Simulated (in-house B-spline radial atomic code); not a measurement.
Configurations of Bh8+, with energies counted from [Rn] 5f13. Method: Dirac-Hartree-Fock, average of configuration, Fermi nucleus of rms radius 5.97332 fm. Calculated with a radial B-spline atomic code at the basis-set limit. Energies include first-order Breit, QED and recoil terms.

Occupations are held fixed; configurations that lie above the ionisation limit could autoionise.

```json
{"configuration": "[Xe] 4f14 5d10 5f14 6s2 6p5", "E - E(ref) (eV)": "6.8756", "highest orbital": "6p3/2", "its <r> (bohr)": "1.301"}
{"configuration": "[Xe] 4f14 5d10 5f13 6s2 6p5 10d1", "E - E(ref) (eV)": "137.83", "highest orbital": "10d5/2", "its <r> (bohr)": "9.038"}
{"configuration": "[Rn] 5f12 10g1", "E - E(ref) (eV)": "143.17", "highest orbital": "10g7/2", "its <r> (bohr)": "14.24"}
{"configuration": "[Xe] 4f14 5d10 5f13 6s2 6p5 10g1", "E - E(ref) (eV)": "145.91", "highest orbital": "10g7/2", "its <r> (bohr)": "14.34"}
{"configuration": "[Xe] 4f14 5d9 5f13 6s2 6p6 7p1", "E - E(ref) (eV)": "263.1", "highest orbital": "7p3/2", "its <r> (bohr)": "2.49"}
{"configuration": "[Xe] 4f14 5d9 5f13 5g1 6s2 6p6", "E - E(ref) (eV)": "293.11", "highest orbital": "5g7/2", "its <r> (bohr)": "2.637"}
```

Task: Order these further configurations by energy, lowest first.
A. [Rn] 5f12 6d1
B. [Rn] 5f12 10p1
C. [Xe] 4f14 5d10 5f13 6s2 6p5 8d1
D. [Rn] 5f12 8p1
E. [Xe] 4f14 5d10 5f13 6s2 6p5 9s1

Result: A (49.85 eV), D (108.02 eV), C (120.24 eV), E (121.39 eV), B (131.67 eV).

Task: How far above the reference does [Rn] 5f12 5g1 lie?

Result: 108.63 eV; its least bound orbital is 5g7/2 with <r> = 2.651 bohr.

Task: How far above the reference does [Rn] 5f12 9g1 lie?

Result: 140.33 eV; its least bound orbital is 9g7/2 with <r> = 11.21 bohr.

Cost: 14 timed runs behind this needed 0.95 to 1.7 s of wall time each (median 1.2 s), on one thread (processor not recorded).
